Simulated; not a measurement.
Cf7+, configuration [Rn] 5f5. Method: Dirac Kohn-Sham, PBE, spin-unpolarised, spherical densities, finite nucleus; open shells fill j = l - 1/2 first; Fermi nuclear charge, rms radius 5.84 fm (estimated from 0.836 A^(1/3) + 0.57 fm); computed with a radial shooting solver on a logarithmic mesh with Libxc functionals.

Normalised radial functions P(r) = r R(r) (large component), r in bohr:

```
   r/bohr * 5p3/2, o 6p1/2, + 5f5/2 (the largest magnitude, 1.45, reaches the edge; | marks zero, & curves that meet)
0.0007903                             &
 0.001054                             &
 0.001406                             &
  0.00189                             &o
 0.002521                             &o
 0.003362                             +&
 0.004485                             +&
 0.005981                             + &
 0.007978                             + o*
  0.01064                             +  o*
  0.01419                             +   o*
  0.01908                             +   o  *
  0.02545                             +   o   *
  0.03394                             +  o    *
  0.04527                             o+   *
  0.06038                          o *| +
  0.08053                     *  o    |  +
   0.1074                  *     o    |     +
   0.1433                        *    |o       +
   0.1926                             |      o*  +
   0.2569                             |     o   +     *
   0.3426                           o |  +   *
    0.457               *  o   +      |
   0.6095  *         +         o      |
   0.8129      * +                    |      o
    1.084           +      *          |                  o
    1.446                  +       *  |                 o
    1.944                        +    *         o
    2.593                           + *  o
    3.459                             &
    4.613                             &
```

5p3/2: eigenvalue -348.62 eV, 3 radial nodes at r = 0.0578, 0.163, 0.380 bohr, <r> = 0.685 bohr, 90 % of the charge inside 0.971 bohr. 6p1/2: eigenvalue -125.90 eV, 4 radial nodes at r = 0.0468, 0.139, 0.321, 0.710 bohr, <r> = 1.31 bohr, 90 % of the charge inside 1.85 bohr. 5f5/2: eigenvalue -104.59 eV, 1 radial node at r = 0.380 bohr, <r> = 0.981 bohr, 90 % of the charge inside 1.49 bohr.

The calculation behind this took 0.17 s (wall time) on one thread (processor not recorded).
